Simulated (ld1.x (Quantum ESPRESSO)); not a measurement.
# Building the TM potential for holmium (Ho) (PBE, scalar-relativistic).

```json
{
 "Element": "holmium (Ho)",
 "Generator": "ld1.x (Quantum ESPRESSO) 7.5",
 "Type": "norm-conserving Troullier–Martins (Kleinman–Bylander form)",
 "Functional": "PBE",
 "Relativity": "scalar-relativistic",
 "Frozen core": "[Kr] 4d10 4f10",
 "Valence charge": "11",
 "Reference configuration": "5s2 5p6 5d1.5 6s1.5 6p0",
 "Partial waves": "5p (bound): rc 2.50 bohr; 5d (bound): rc 1.85 bohr; 5s (bound): rc 2.00 bohr",
 "Local potential": "the s channel",
 "Core correction": "a·sin(br)/r model core, default radius (core density twice the valence density)"
}
```

Occupied shells without a wave of their own: 6s. They enter only through the test configuration that unscreens the potential, and ld1.x also counts them in the model core charge.

Q: Does the generator finish with these settings?

A: Yes, a potential is produced.

Q: Estimate the cutoffs (Ry, on a coarse ladder) from which the occupation-weighted sum of valence levels, in a spherical-Bessel basis at the reference potential, stays within 10 and 1 mRy of its value at 400 Ry.

A: 30 Ry and 50 Ry.

Q: What does a ghost test show?

A: No extra level below or beside the all-electron valence levels (p, d, s, f tested).

Q: Which valence shell sets the plane-wave cutoff?

A: 5s: its level needs 40 Ry to come within 1 mRy, against 30 Ry for 6s.

Its largest configuration-test error is -4616 meV (5s2 5p6 5d0 6s0 6p0), which is poor. 1 of 7 tests not solved or not reliable. Not counted: 5s2 5p6 5d1 6s2 6p0 (solver errors, printed error -1036 eV).

ld1.x takes every shell without a wave as core, so the model core holds the 6s electrons as well and exchange and correlation see them twice. This cancels in the reference configuration, but the file is broken for other ones, and its errors say nothing about a proper core correction.

Time and hardware: the run behind this needed 2.8 s of wall time on one thread (processor not recorded).
